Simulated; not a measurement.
Compare A (`C[SiH](O)O[SiH3]`) with its isomer B (`O[SiH2]C[SiH2]O`).

Calculated with an electronic-structure code (gas phase, PBE0-D4/def2-TZVP geometries, no zero-point term in ΔE). CBS: MP2 limit from def2 TZ/QZ plus the TZ coupled-cluster correction, frozen cores. DFT in def2-TZVPP. B3LYP here is the variant with VWN-RPA as its local correlation; programs differ in this. One conformer a species, not always the lowest.

Q: Which is lower in electronic energy at CCSD(T)/CBS, and by how much? (Estimate.)

A: the program gave: A, by 26.9 kcal/mol.

Q: Give E(B) − E(A) in kcal/mol with MP2/def2-TZVPP, CCSD/def2-TZVPP, HF/def2-TZVPP, PBE-D4, ωB97M-V, B3LYP-D4, r2SCAN-D4. (An estimate is asked.)

A: Computed: MP2/def2-TZVPP 26.8, CCSD/def2-TZVPP 27.8, HF/def2-TZVPP 33.1, PBE-D4 23.6, ωB97M-V 26.4, B3LYP-D4 27.7, r2SCAN-D4 26.6. None reverses the order clearly.

Largest T1 diagnostic: 0.011.

The D4 term adds −0.8 kcal/mol with B3LYP and −0.4 kcal/mol with PBE0; it sums over pairs of atoms, weighted by their polarisabilities, and B3LYP, whose exchange is more repulsive, gets the larger term. From PBE to PBE0 (25 % exact exchange), in def2-TZVPP and without D4, E(B) − E(A) moves by +1.1 kcal/mol.

Wall-clock times of runs on species here (13 atoms): PBE-D4/def2-TZVPP single point (2 runs), 1.9 to 3.1 s each; PBE0-D4/def2-TZVP relaxation (2 runs), 42 to 52 s each. They ran on one NVIDIA H100 GPU, with 2 threads of AMD EPYC 7R13. The hosts and some GPUs were shared, and the program was a development build.
